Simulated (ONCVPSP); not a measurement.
Scattering properties, ONCV potential for No (Z = 102)

No (Z = 102), optimised norm-conserving Vanderbilt (ONCV), made with ONCVPSP 4.0.1 (LDA (Perdew-Wang 92), fully relativistic). Core [Xe] 4f14 5d10 5f13, reference 6s2 6p6 6d1 7s1 (charge +1). Waves: 6s+7s: rc 1.85 bohr, ncon 4, nbas 7, qcut 5.7 1/bohr, 3 projectors, debl 2.9 Ha; 6p: rc 2.20 bohr, ncon 4, nbas 7, qcut 7.2 1/bohr, 2 projectors, debl 0.5 Ha; 6d: rc 3.05 bohr, ncon 4, nbas 8, qcut 5.7 1/bohr, 2 projectors, debl 3.3 Ha. Local part: polynomial inside 1.40 bohr (lpopt 5, dvloc0 3 Ha). Core correction: Teter function, fcfact 4, rcfact 1.1.

Open shells are filled in proportion to 2j + 1.

In the p channel the program set the typed energies aside and used -1.195, 0.250 Ha (j = l + 1/2; the other j can differ).

The phase is arctan(r·R′/R) of the radial function R(r), unwrapped; energies in Ha, scanned from -4 to 5 Ha. A pole is an energy at which the radial function vanishes at the test radius. The pseudo phase is shifted by a multiple of π to meet the all-electron one at the reference energy, and phase errors are pseudo minus all-electron; the curves can meet again beyond the range given. Levels narrower than the energy grid can be missing from the lists of poles.

| channel | radius (bohr) | reference energy (Ha) | poles, all-electron | poles, pseudo | unbroken range about the reference energy with phases within 0.05 rad | phase error 1 Ha above the reference energy (rad) |
| --- | --- | --- | --- | --- | --- | --- |
| s | 1.88 | -0.41 | -2.35 | -2.35 | the whole range | +0.000 |
| p3/2 | 2.23 | -1.20 | -0.72, 4.86 | -0.72, 4.66 | the whole range | -0.000 |
| p1/2 | 2.23 | -1.84 | -1.63, 3.63 | -1.63, 3.56 | the whole range | -0.000 |
| d5/2 | 3.10 | -0.27 | 0.07, 2.60 | 0.07, 2.60 | below 4.1 | -0.006 |
| d3/2 | 3.10 | -0.30 | -0.01, 2.46 | -0.01, 2.46 | below 4.0 | -0.006 |

Phases in the s channel:

```
E (Ha)  all-electron  pseudo
 -3.98         1.095   1.095
 -3.50         0.705   0.706
 -3.02        -0.937  -0.936
 -2.54        -1.496  -1.496
 -2.06        -1.651  -1.651
 -1.58        -1.742  -1.742
 -1.10        -1.824  -1.824
 -0.62        -1.922  -1.922
 -0.14        -2.071  -2.071
  0.34        -2.354  -2.354
  0.82        -2.968  -2.968
  1.30        -3.756  -3.756
  1.78        -4.178  -4.178
  2.26        -4.373  -4.373
  2.74        -4.480  -4.480
  3.22        -4.548  -4.548
  3.70        -4.596  -4.596
  4.18        -4.632  -4.632
  4.66        -4.661  -4.661
```

Cost: the ONCVPSP run behind this took 6.5 s (wall time) on one thread (processor not recorded).
